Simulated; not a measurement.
Two structures of CH4O2Si, singlet, reached by relaxing down either side of one saddle point (PBE0-D4/def2-TZVP). Energies are electronic, without zero-point energy. Basis: def2-TZVPP and def2-QZVPP; cores frozen in the correlated methods. Extrapolation: Hartree–Fock as exp(−7.88 √X), correlation as X^−2.97. First:

Si1  (-0.611, -0.675, -1.115)
H2  (0.569, 0.215, -0.958)
H3  (-0.690, -1.124, -2.529)
H4  (-1.842, 0.071, -0.758)
H5  (-0.458, -1.854, -0.227)
O6  (0.014, 0.591, 2.114)
C7  (1.011, 1.122, 1.862)
O8  (2.007, 1.653, 1.612)
(Å)

Second:

Si1  (-0.881, -0.667, -0.367)
H2  (1.483, 0.843, -0.441)
H3  (-0.174, -0.555, -1.669)
H4  (-2.236, -0.080, -0.455)
H5  (-0.945, -2.077, 0.074)
O6  (-0.024, 0.192, 0.782)
C7  (1.114, 0.879, 0.601)
O8  (1.664, 1.465, 1.475)
(Å)

Q: Which bonds change from the first to the second?

A: SiH₄ + CO₂ → CH₄O₂Si ([O][CH][O][SiH3]); bonds formed: Si1–O6, H2–C7; bonds broken: Si1–H2.

Q: Give the saddle point's structure and its height above each. (To be estimated.)

A: Computed: 182.3 kJ/mol above the first and 229.8 kJ/mol above the second (CCSD(T) at an estimated basis limit (MP2 extrapolated from triple and quadruple zeta, plus CCSD(T) − MP2 in triple zeta)).
```json
{"atom": "Si1", "x (Å)": "-0.5671", "y (Å)": "-0.5091", "z (Å)": "-0.5243"}
{"atom": "H2", "x (Å)": "0.8045", "y (Å)": "0.4294", "z (Å)": "-0.4480"}
{"atom": "H3", "x (Å)": "-0.2458", "y (Å)": "-0.6617", "z (Å)": "-1.9824"}
{"atom": "H4", "x (Å)": "-1.8617", "y (Å)": "0.1998", "z (Å)": "-0.4847"}
{"atom": "H5", "x (Å)": "-0.4689", "y (Å)": "-1.8706", "z (Å)": "0.0400"}
{"atom": "O6", "x (Å)": "-0.2002", "y (Å)": "0.2184", "z (Å)": "1.3688"}
{"atom": "C7", "x (Å)": "0.8019", "y (Å)": "0.7618", "z (Å)": "0.9029"}
{"atom": "O8", "x (Å)": "1.7373", "y (Å)": "1.4320", "z (Å)": "1.1279"}
```

T1 diagnostic: at most 0.020.

Labels in which every atom is bracketed show which atoms are joined, not bond orders.

For scale, one of the runs: CCSD(T)/def2-TZVPP, 191 basis functions, launched by `dft run in.yaml --threads 2 --pin off --events-out ev --progress --plain --max-ram 4352MiB`. The run took 55 s on 2 CPU threads of an Arm Neoverse V1 (shared host), with 2.1 GiB of host memory at its peak.
